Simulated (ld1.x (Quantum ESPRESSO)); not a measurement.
## Transferability test, PAW potential for tantalum (Ta)

- Element: tantalum (Ta)
- Generator: ld1.x (Quantum ESPRESSO) 7.5
- Type: PAW
- Functional: PBEsol
- Relativity: scalar-relativistic
- Frozen core: [Kr] 4d10 4f14
- Valence charge: 13
- Reference configuration: 5s2 5p6 5d4 6s1 6p0
- Partial waves: 5s (bound): rcut 1.55, rcutus 1.85 bohr; 6s (bound): rcut 1.55, rcutus 1.85 bohr; 5p (bound): rcut 2.40, rcutus 2.60 bohr; 6p (bound, empty): rcut 2.40, rcutus 2.60 bohr; 5d (bound): rcut 1.40, rcutus 1.75 bohr; 5d channel at 1.2 Ry: rcut 1.40, rcutus 1.75 bohr
- Local potential: all-electron potential smoothed inside 1.40 bohr (lloc = -1)
- Core correction: a·sin(br)/r model core inside 0.90 bohr
- Augmentation charge: PSQ, inside the norm-conserving radii

Energies are relative to the spin-unpolarised reference configuration 5s2 5p6 5d4 6s1 6p0; without spin polarisation the order of configurations can differ from experiment. Not all tests gave a result: test run stopped at test 6 of 7 (negative rho).

Its overlap operator is not positive definite in a basis up to 400 Ry (lowest eigenvalue p -0.68), so the file is unfit for use: the generalised eigenproblem breaks down once the basis is large enough, and its test numbers describe a broken file.

| valence configuration | charge | ΔE all-electron (eV) | error AE − PS (meV) |
| --- | --- | --- | --- |
| 5s2 5p6 5d3 6s2 6p0 | 0 | -2.096 | -44 |
| 5s2 5p6 5d3 6s1 6p0 | +1 | 6.409 | -35 |
| 5s2 5p6 5d3 6s0 6p0 | +2 | 21.385 | -55 |
| 5s2 5p6 5d2 6s2 6p1 | 0 | 0.937 | -180 |
| 5s2 5p6 5d3 6s1.5 6p0 | +0.5 | 1.382 | -37 |

The ghost test of this file was not conclusive.

The run behind this needed 3.6 s of wall time on one thread (processor not recorded).
